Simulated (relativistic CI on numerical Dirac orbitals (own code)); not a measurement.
**One change at a time: No XI**

Base calculation: Dirac-Coulomb-Breit CI, separate exchange-only KLI orbitals for each configuration, a model potential for QED, unscaled Slater integrals.

Configuration list (outside the closed core [Xe] 4f14 5d10 6p6): 5f6 6s2, 5f8, 5f7 6s, 5f5 6s2 7s, 5f4 6s2 7s2, 5f5 6s2 8s, 5f6 7s2. Levels of other configurations are missing.

Variants: (1) Breit term removed; (2) configuration mixing switched off. Shifts of the energy above 5f6 6s2 5D_0, in cm⁻¹, for the lowest level and the first level of each name with at least 55 % of one term (blank where a level changes its place among those of its configuration and J or its character, or is not in the variant):

```csv
Level,Base,Δ(1),Δ(2)
5f6 6s2 5D_0,0.0,0.0,0.0
5f6 6s2 7F_2,20932.8,+1279.5,-63.2
5f6 6s2 7F_3,27547.6,+1533.7,-71.0
5f6 6s2 7F_4,32551.1,+1688.3,-72.5
5f6 6s2 7F_0,34568.2,+1365.5,-30.7
5f6 6s2 7F_5,35862.3,+1722.9,-67.0
5f6 6s2 3O_11,89546.5,+2911.3,-102.3
5f6 6s2 3O_12,91979.4,+3089.1,-102.3
```

At this charge energies of transitions that change n are usually good to better than 1 %, and those within a shell (Δn = 0) to a few per cent. Terms inside the open d or f shell come out 10 to 20 % too wide with unscaled integrals. Levels and lines within the n = 5 or 6 shells can be off by up to 10 % or somewhat more, and those that change n by about 2 %, since core polarisation is missing.

Ionisation energy from the two ground configurations alone: base 191.975 eV; Breit term removed 191.858 eV. The NIST ASD value (theoretical) is 187 eV. The gap of more than 2 % comes from missing correlation, or from a tabulated value that is itself an estimate.

LS names give the leading component of a level, which can be under half, so a name can repeat, a term be missing and a line seem to break the LS rules.

Time and hardware: 3 timed runs behind this needed 1.3 to 1.5 s of wall time each, on one thread (processor not recorded).
